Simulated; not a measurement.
Values are calculated unless marked as measured or tabulated.
How relativity changes the ionisation of the astatine ion At20+ ([Kr] 4d10 4f14 5s2 5p3) to At21+ ([Kr] 4d10 4f14 5s2 5p2). Spin-unpolarised spherical Kohn-Sham, BLYP, point nucleus unless stated (finite: rms radius 5.5391 fm), a radial shooting solver on a logarithmic mesh with Libxc functionals. A level marked "c x" has the speed of light scaled by that factor and shares open shells by 2j + 1; other Dirac levels either fill j = l - 1/2 first or share by 2j + 1.

non-rel.: E(At20+) (hartree) -21124.9142; E(At21+) (hartree) -21105.9333; IE (eV) 516.50; HOMO 5p; <r> HOMO (bohr) 0.8283
scalar-rel.: E(At20+) (hartree) -22720.9262; E(At21+) (hartree) -22701.3260; IE (eV) 533.35; HOMO 5p; <r> HOMO (bohr) 0.7996
scalar-rel., finite nucleus: E(At20+) (hartree) -22712.9289; E(At21+) (hartree) -22693.3281; IE (eV) 533.37; HOMO 5p; <r> HOMO (bohr) 0.7996
Dirac, 2j+1 shares: E(At20+) (hartree) -22780.4171; E(At21+) (hartree) -22760.7214; IE (eV) 535.95; HOMO 5p3/2; <r> HOMO (bohr) 0.8155
Dirac, low j first: E(At20+) (hartree) -22781.8599; E(At21+) (hartree) -22762.6921; IE (eV) 521.58; HOMO 5p3/2; <r> HOMO (bohr) 0.8163
Dirac, 2j+1 shares, finite nucleus: E(At20+) (hartree) -22772.3023; E(At21+) (hartree) -22752.6064; IE (eV) 535.96; HOMO 5p3/2; <r> HOMO (bohr) 0.8154
Dirac, c x 1.25: E(At20+) (hartree) -22098.1162; E(At21+) (hartree) -22078.7052; IE (eV) 528.20; HOMO 5p3/2; <r> HOMO (bohr) 0.8199
Dirac, c x 5: E(At20+) (hartree) -21178.9427; E(At21+) (hartree) -21159.9371; IE (eV) 517.17; HOMO 5p3/2; <r> HOMO (bohr) 0.8277
Dirac, c x 100: E(At20+) (hartree) -21125.0483; E(At21+) (hartree) -21106.0673; IE (eV) 516.50; HOMO 5p3/2; <r> HOMO (bohr) 0.8283

NIST Atomic Spectra Database: 540 eV (theoretical). The relativistic part of the total energy of At20+ is -1647 hartree (Dirac, 2j+1 shares, finite nucleus), 7.8 % of the non-relativistic value. Spin polarisation and multiplet splitting of open shells are left out at every level.

Beside tabulated values, note that relativity, absent from the non-relativistic runs, is large for the heavy elements, and spin-unpolarised runs miss the spin-polarisation part of the exchange energy of open shells, and scalar-relativistic runs lack spin-orbit coupling.

Timing: 18 timed runs behind this needed 0.14 to 0.22 s of wall time each (median 0.2 s), on one thread of Arm Neoverse N1. The hosts were shared, so the times are rough.
